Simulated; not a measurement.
Relaxation of SnCl3 (multiplicity 2). Method: r2SCAN/def2-TZVP with def2 ECPs, unrestricted.

Input:
```yaml
crystal:
  periodic: [false, false, false]
  atoms:
    - { symbol: Sn, position_ang: [0.102, 0.5542, 0.3544] }
    - { symbol: Cl, position_ang: [2.1653, -0.4157, -0.5174] }
    - { symbol: Cl, position_ang: [-0.9685, -1.1081, 1.7187] }
    - { symbol: Cl, position_ang: [-1.2989, 0.9695, -1.5557] }
basis:
  gaussian: { orbitals: def2-TZVP }
hamiltonian:
  xc: r2scan
magnetization:
  spin_polarized: true
  initial_magnetization: 1
relax:
  f_tol: 0.004
  max_steps: 150
  escape_saddle: false
```

Output:

```
[...]
integrals: 0.10 GiB planned
1156 factors; their error is unknown
mean field: 0.76 GiB planned
mean field evaluation 1: about -43402.0495 eV, gradient 1.7e1 eV
mean field evaluation 2: about -43398.0011 eV, gradient 3.3e1 eV
mean field evaluation 4: about -43403.6647 eV, gradient 1.3e0 eV
mean field evaluation 8: about -43403.6769 eV, gradient 1.5e-1 eV
mean field evaluation 16: about -43403.6696 eV, gradient 2.3e-4 eV
mean field -43403.66960168 eV, -1595.0554377976 hartree, gradient 4.0e-5 eV, S^2 0.755445; 0 other end points of the search recorded, 0 dependent functions left out
the calculation of the forces begins
reference -43403.66961483 eV, -1595.0554382812 hartree; 37, 36 occupied and 124, 125 virtual orbitals, 1156 factors
relax step   1: F+E_penalty+E_count = -43403.66960168 eV  Δ(F+E_penalty+E_count) = +0.000e0 eV  max|allowed force component| = 8.776e-1 eV/Å  Δτ_max = 0.0000 Å  (34 SCF iters, accepted)
these checks for a lower state are left out or cut short: starts, cluster_reference, orbital_swaps, neighbouring_geometries, increment
integrals: 0.10 GiB planned
1156 factors; their error is unknown
mean field: 0.77 GiB planned
mean field -43403.76773667 eV, -1595.0590441922 hartree, gradient 4.1e-5 eV, S^2 0.754198; 0 other end points of the search recorded, 0 dependent functions left out
the calculation of the forces begins
reference -43403.76774974 eV, -1595.0590446726 hartree; 37, 36 occupied and 124, 125 virtual orbitals, 1156 factors
relax step   2: F+E_penalty+E_count = -43403.76773667 eV  Δ(F+E_penalty+E_count) = -9.813e-2 eV  max|allowed force component| = 3.837e-1 eV/Å  Δτ_max = 0.1033 Å  (33 SCF iters, accepted)
these checks for a lower state are left out or cut short: starts, cluster_reference, orbital_swaps, neighbouring_geometries, increment
integrals: 0.10 GiB planned
1156 factors; their error is unknown
mean field: 0.76 GiB planned
mean field evaluation 32: about -43403.7781 eV, gradient 9.8e-6 eV
mean field -43403.77809633 eV, -1595.0594249027 hartree, gradient 9.2e-6 eV, S^2 0.754429; 0 other end points of the search recorded, 0 dependent functions left out
the calculation of the forces begins
reference -43403.77810939 eV, -1595.0594253826 hartree; 37, 36 occupied and 124, 125 virtual orbitals, 1156 factors
relax step   3: F+E_penalty+E_count = -43403.77809633 eV  Δ(F+E_penalty+E_count) = -1.036e-2 eV  max|allowed force component| = 6.808e-2 eV/Å  Δτ_max = 0.0355 Å  (36 SCF iters, accepted)
these checks for a lower state are left out or cut short: starts, cluster_reference, orbital_swaps, neighbouring_geometries, increment
integrals: 0.10 GiB planned
1156 factors; their error is unknown
mean field: 0.76 GiB planned
mean field -43403.77976726 eV, -1595.0594863084 hartree, gradient 1.6e-5 eV, S^2 0.754451; 0 other end points of the search recorded, 0 dependent functions left out
the calculation of the forces begins
reference -43403.77978035 eV, -1595.0594867892 hartree; 37, 36 occupied and 124, 125 virtual orbitals, 1156 factors
relax step   4: F+E_penalty+E_count = -43403.77976726 eV  Δ(F+E_penalty+E_count) = -1.671e-3 eV  max|allowed force component| = 3.903e-3 eV/Å  Δτ_max = 0.0237 Å  (36 SCF iters, accepted)
integrals: 0.10 GiB planned
1156 factors; their error is unknown
mean field: 0.76 GiB planned
mean field -43403.77976726 eV, -1595.0594863084 hartree, gradient 1.6e-5 eV, S^2 0.754451; 1 other end points of the search recorded, 0 dependent functions left out
the calculation of the forces begins
reference -43403.77978035 eV, -1595.0594867892 hartree; 37, 36 occupied and 124, 125 virtual orbitals, 1156 factors
Total energy: -43403.77978035 eV, -1595.0594867892 hartree
Atom 0 at     0.114716     0.536103     0.329524 Å, force     0.000412     0.003507     0.002257 eV/Å
Atom 1 at     2.095374    -0.405271    -0.483781 Å, force    -0.003903    -0.000879    -0.000090 eV/Å
Atom 2 at    -0.934786    -1.075291     1.660923 Å, force     0.001526     0.000309    -0.003623 eV/Å
Atom 3 at    -1.275403     0.944360    -1.506666 Å, force     0.001964    -0.002936     0.001456 eV/Å
Dipole moment:     0.074657     0.348683     0.214323 e Å
```

Vibrations at the relaxed geometry, end of the output:

```
integrals: 0.10 GiB planned
1156 factors; their error is unknown
mean field: 0.76 GiB planned
mean field evaluation 160: about -43403.7797 eV, gradient 3.4e-5 eV
mean field -43403.77973297 eV, -1595.0594850479 hartree, gradient 2.6e-6 eV, S^2 0.754458; 0 other end points of the search recorded, 0 dependent functions left out
the calculation of the forces begins
reference -43403.77974605 eV, -1595.0594855287 hartree; 37, 36 occupied and 124, 125 virtual orbitals, 1156 factors
Total energy: -43403.77977442 eV, -1595.0594865714 hartree
Atom 0 at     0.114716     0.536103     0.329524 Å, force     0.000210     0.003656     0.002163 eV/Å
Atom 1 at     2.095374    -0.405272    -0.483781 Å, force    -0.003790    -0.000952    -0.000138 eV/Å
Atom 2 at    -0.934786    -1.075291     1.660923 Å, force     0.001528     0.000198    -0.003498 eV/Å
Atom 3 at    -1.275403     0.944360    -1.506666 Å, force     0.002051    -0.002902     0.001473 eV/Å
Dipole moment:     0.074651     0.348685     0.214326 e Å
Vibrations: 96.59 96.89 117.12 339.26 359.82 360.07 cm⁻¹, zero-point energy 0.084914 eV
```

Outcome: the intended bonds are there, in a shape that is pyramidal, angles summing to 322°; minimum. Spin–orbit coupling is left out, which matters for heavy atoms. No other multiplicity that converged ends lower. <S²> = 0.75. Bonds are judged by distance (1.2 times the sum of covalent radii, 1.32 for bridging hydrogen, 1.5 where pieces are held stiffly; atoms across a flat four-ring of two O, N, S or halogen bridges, and doubly bridged s-block atoms, are not joined).
